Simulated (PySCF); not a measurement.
# Vertical ionisation of several complexes

Computed with PySCF 2.14.0, PBE0, def2-SVP on the ligands and scalar-relativistic core potentials on the metal (def2; Stuttgart 1997 for actinides; CRENBL for Ra), no spin-orbit coupling, vacuum. One electron is taken off at the relaxed geometry; the lower of the one or two spin states computed is given. Charges are Mulliken's.

```csv
compound,state,point group,M–first ligand (Å),ionisation energy (eV),−ε(HOMO) (eV),state after,change of charge on M (e),spin on M after (e)
[Hf(CN)3]+,singlet,C3v,2.115,17.12,15.24,doublet,0.21,-0.15
[PbF]+,singlet,C∞v,2.001,18.69,16.01,doublet,0.57,0.22
[BiI2]+,singlet,C2v,2.719,14.41,12.53,doublet,0.20,-0.14
[HfOCl]+,singlet,Cs,1.709,16.68,14.24,doublet,0.36,-0.19
[Lr(OH)2]+,singlet,C2v,1.933,16.09,13.74,doublet,0.41,-0.09
```

Task: What follows for compound [Bi(ox)]+, state singlet, point group C2v, M–first ligand (Å) 2.055?

Result: ionisation energy (eV): 15.17, −ε(HOMO) (eV): 13.05, state after: doublet, change of charge on M (e): 0.30, spin on M after (e): -0.03.

One start shape was tried for each compound. Distances are means of the shortest metal–ligand contacts. Open shells may have lower solutions than those found. Ligands: ox oxalate.

Cost: 19 timed runs behind this (inputs of 2 to 7 atoms) took 0.3 s to 1.8 min of wall time each (median 5.9 s), on 2 threads of Arm Neoverse V1 or Arm Neoverse V2. The hosts were shared with other jobs, which can slow a run.
